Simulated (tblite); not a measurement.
Species: C3H9B2N.
Bonds: B1–N2, N2–B3, N2–C4, C4–C5, C5–C6, C4–C6. Hydrogens: H7, H8 on B1; H9, H10 on B3; H11 on C4; H12, H13 on C5; H14, H15 on C6.

Computed with GFN2-xTB (tblite), gas phase: L-BFGS steps from a force-field or distance-geometry start until the largest atomic force falls under 0.01 eV/Å.

Geometry at step 3:
```
atom  x, y, z in Å
B1     -1.3684    1.2186    0.9226
N2     -0.7769    0.0134    0.4368
B3     -1.6645   -0.9997   -0.1024
C4      0.3490   -0.0248   -0.4969
C5      1.6992    0.6366   -0.2642
C6      1.5326   -0.8237   -0.0502
H7     -1.8717    1.9732    0.1957
H8     -1.5315    1.3337    2.0665
H9     -2.4600   -0.6591   -0.9136
H10    -1.5607   -2.1538    0.0950
H11     0.0599   -0.0376   -1.5531
H12     2.2741    0.8881   -1.1341
H13     1.8364    1.3045    0.5627
H14     1.5600   -1.1393    0.9700
H15     1.9180   -1.5222   -0.7567
```

Task: Give the atomic forces at this geometry.

Result: 
| atom | Fx (eV/Å) | Fy (eV/Å) | Fz (eV/Å) |
| --- | --- | --- | --- |
| B1 | -0.314 | 0.050 | -0.168 |
| N2 | 0.665 | -0.124 | -0.225 |
| B3 | -0.193 | -0.141 | -0.283 |
| C4 | -0.061 | 0.211 | 0.178 |
| C5 | -0.506 | -0.041 | -0.059 |
| C6 | -0.095 | -0.184 | -0.058 |
| H7 | 0.222 | 0.620 | -0.289 |
| H8 | -0.105 | -0.039 | 0.376 |
| H9 | -0.309 | -0.021 | 0.333 |
| H10 | 0.371 | 0.102 | 0.046 |
| H11 | 0.117 | -0.246 | 0.106 |
| H12 | -0.106 | 0.419 | -0.306 |
| H13 | 0.017 | -0.014 | 0.277 |
| H14 | -0.221 | -0.321 | 0.285 |
| H15 | 0.519 | -0.272 | -0.216 |

The largest, 0.72 eV/Å, acts on H7 (N2 within 3 % of it); the rms over all components is 0.269 eV/Å. The forces sum to zero within rounding, as they must for an isolated molecule in no field.

Task: Give the force on H7 in Eh/bohr and in nN.

Result: 0.719 eV/Å ÷ 51.422 = 0.01399 Eh/bohr, and 0.719 eV/Å × 1.602 = 1.15 nN.

Task: How far is this geometry from the end of the optimisation?

Result: 1.952 eV above it, and 0.735 Å rms away after alignment. The bonds farthest from their final lengths, with half the difference of the two atoms' forces along the bond (positive lengthens):

```tsv
bond	now (Å)	final (Å)	force along bond (eV/Å)
N2–B3	1.451	1.414	+0.28
C4–C5	1.521	1.498	-0.27
B3–H9	1.186	1.168	-0.15
N2–C4	1.463	1.448	-0.41
C5–C6	1.485	1.500	+0.05
B1–N2	1.428	1.414	+0.29
```

The angle farthest from its final value is B3–N2–C4, 102.4° against 118.2°.

Of the 6 listed bonds off by 0.010 Å or more, this force points towards the final length in 4.

What follows is the cost of the whole relaxation. The run took 0.38 s of wall time on one thread of an Arm Neoverse V2, shared host with 96 logical CPUs at a one-minute load of 85.
